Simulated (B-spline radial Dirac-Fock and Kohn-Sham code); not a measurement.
# Atomic mendelevium: differential elastic cross section for positrons at 109 keV

Method: relativistic (Dirac) partial waves in the static field of the Dirac-Fock atom, without polarisation or absorption potentials. Computed with a radial finite-basis atomic code.

```
θ (°)  dσ/dΩ (a₀²/sr)  Sherman function
    0            1070             0.000
   10           0.308             0.001
   20          0.0280             0.003
   30         0.00642             0.005
   40         0.00224             0.008
   50        0.000985             0.011
   60        0.000507             0.014
   70        0.000292             0.016
   80        0.000185             0.018
   90        0.000125             0.019
  100        9.03e-05             0.020
  110        6.85e-05             0.019
  120        5.44e-05             0.018
  130        4.51e-05             0.016
  140        3.88e-05             0.014
  150        3.46e-05             0.011
  160        3.19e-05             0.008
  170        3.04e-05             0.004
  180        2.99e-05             0.000
```

The total elastic cross section is 0.985 a₀², the first transport cross section 0.00435 a₀² and the second, weighted with (3/2) sin²θ, 0.0107 a₀². The mean deflection is ⟨1 − cos θ⟩ = 0.00441, and 0.039 % of the collisions scatter beyond 90°.
